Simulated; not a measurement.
Results of a calculation; reference values are marked as such.
The dysprosium ion Dy4+, 62 electrons, occupied as [Kr] 4d10 4f8 5s1.75 5p6 6p0.25 (fractional occupations, a model configuration). Code: a radial shooting solver on a logarithmic mesh with Libxc functionals. Model: Dirac Kohn-Sham, PBE, spin-unpolarised, spherical densities, finite nucleus; open shells fill j = l - 1/2 first; Fermi nuclear charge, rms radius 5.2218 fm.

X-ray form factor f0, the Fourier transform of the density (f0(0) = 62):

sin(theta)/lambda (1/angstrom)  f0 (electrons)
0.05                                    61.399
0.1                                     59.714
0.15                                    57.225
0.2                                     54.247
0.25                                    51.052
0.3                                     47.850
0.4                                     41.940
0.5                                     36.983
0.6                                     32.879
0.8                                     26.447
1                                       21.825
1.25                                    18.070
1.5                                     15.683
2                                       12.148

Run time: the calculation behind this took 0.19 s of wall time on one thread (processor not recorded).
